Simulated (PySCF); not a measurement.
How methods differ on the excitation energy of At

At [Xe] 4f14 5d10 6s2 6p5 (2P) → At [Xe] 4f14 5d10 6s2 6p4 7s1 (4P), as a difference of total energies. All numbers are calculated (PySCF 2.14, a scalar-relativistic core potential, in aug-cc-pVTZ-PP with ECP60MDF (6s5p4d2f, 55 functions)). Correlated levels: valence: 5s2 5p6 5d10 frozen. The calculations carry no spin-orbit coupling.

| method | excitation energy (eV) |
| --- | --- |
| UHF | 5.733 |
| MP2 (valence) | 6.066 |
| SCS-MP2 (valence) | 6.190 |
| CCSD (valence) | 6.083 |
| CCSD(T) (valence) | 6.087 |

Question: How much does correlation contribute at CCSD(T) (valence)?

Answer: 6.087 − (5.733) = 0.354 eV, measured against UHF.

Spin-orbit coupling is strong in these open shells (close to jj coupling). The scalar numbers leave it out and a first-order estimate fails, so it can dominate the gap to the real levels.

The promoted electron is Rydberg-like, and one or two diffuse shells describe it only roughly, which tends to raise the upper state.
